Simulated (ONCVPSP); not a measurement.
**Sm ONCV: all-electron and pseudo phase curves**

```
Element                 : samarium
Generator               : ONCVPSP 4.0.1
Type                    : optimised norm-conserving Vanderbilt (ONCV)
Functional              : PBE
Relativity              : non-relativistic
Frozen core             : [Kr] 4d10
Valence charge          : 16
Reference configuration : 4f5 5s2 5p6 5d1 6s2
Partial waves           : 5s+6s: rc 2.60 bohr, ncon 3, nbas 6, qcut 5.1 1/bohr, 2 projectors; 5p: rc 1.70 bohr, ncon 4, nbas 8, qcut 5.5 1/bohr, 2 projectors, debl 3.6 Ha; 5d: rc 3.20 bohr, ncon 4, nbas 9, qcut 5.8 1/bohr, 2 projectors, debl 2.9 Ha; 4f: rc 0.85 bohr, ncon 3, nbas 7, qcut 21.9 1/bohr, 2 projectors, debl 1.5 Ha
Local potential         : polynomial inside 0.55 bohr (lpopt 5, dvloc0 0 Ha)
Core correction         : Teter function, fcfact 5.75, rcfact 1.7
```

The phase is arctan(r·R′/R) of the radial function R(r), unwrapped; energies in Ha, scanned from -3 to 5 Ha. A pole is an energy at which the radial function vanishes at the test radius. The pseudo phase is shifted by a multiple of π to meet the all-electron one at the reference energy, and phase errors are pseudo minus all-electron; the curves can meet again beyond the range given. Levels narrower than the energy grid can be missing from the lists of poles. Where the grid stepped over a known ghost or core level, its pole and its step of π were put in at the level’s energy.

```json
{"channel": "s", "radius (bohr)": "2.64", "reference energy (Ha)": "-0.14", "poles, all-electron": "-1.43, 2.25", "poles, pseudo": "-2.81, -1.43, 2.23", "unbroken range about the reference energy with phases within 0.05 rad": "-2.8 to 3.7", "phase error 1 Ha above the reference energy (rad)": "-0.000"}
{"channel": "p", "radius (bohr)": "1.73", "reference energy (Ha)": "-0.94", "poles, all-electron": "1.06", "poles, pseudo": "1.06", "unbroken range about the reference energy with phases within 0.05 rad": "below 4.7", "phase error 1 Ha above the reference energy (rad)": "-0.000"}
{"channel": "d", "radius (bohr)": "3.24", "reference energy (Ha)": "-0.13", "poles, all-electron": "0.11, 2.29", "poles, pseudo": "0.11, 2.29", "unbroken range about the reference energy with phases within 0.05 rad": "the whole range", "phase error 1 Ha above the reference energy (rad)": "+0.001"}
{"channel": "f", "radius (bohr)": "0.86", "reference energy (Ha)": "-0.44", "poles, all-electron": "3.41", "poles, pseudo": "3.41", "unbroken range about the reference energy with phases within 0.05 rad": "the whole range", "phase error 1 Ha above the reference energy (rad)": "-0.000"}
```

Note: ghosts flagged at negative energy: s at -1023.0 eV, s at -76.4 eV, p at -519.8 eV, d at -85.8 eV; no localised positive-energy state flagged. A true bound ghost makes a file unfit for plane-wave use.

Phases in the s channel:

```tsv
E (Ha)	all-electron	pseudo
-2.98	1.349	4.489
-2.76	1.331	1.335
-2.54	1.307	1.308
-2.32	1.273	1.273
-2.10	1.213	1.214
-1.88	1.063	1.063
-1.66	-0.186	-0.186
-1.44	-1.554	-1.554
-1.22	-1.725	-1.725
-1.00	-1.813	-1.813
-0.78	-1.893	-1.893
-0.56	-1.992	-1.992
-0.34	-2.143	-2.143
-0.12	-2.421	-2.421
0.10	-2.974	-2.974
0.32	-3.691	-3.691
0.54	-4.127	-4.127
0.76	-4.342	-4.342
0.98	-4.462	-4.462
1.20	-4.538	-4.539
1.42	-4.591	-4.592
1.64	-4.632	-4.633
1.86	-4.665	-4.666
2.08	-4.693	-4.694
2.30	-4.718	-4.721
2.52	-4.742	-4.746
2.74	-4.766	-4.772
2.96	-4.792	-4.801
3.18	-4.822	-4.835
3.40	-4.858	-4.879
3.62	-4.907	-4.945
3.84	-4.979	-5.058
4.06	-5.102	-5.310
4.28	-5.369	-6.066
4.50	-6.078	-7.084
4.72	-7.001	-7.450
4.94	-7.387	-7.595
```

Run time: the ONCVPSP run behind this took 7.5 s (wall time) on one thread (processor not recorded).
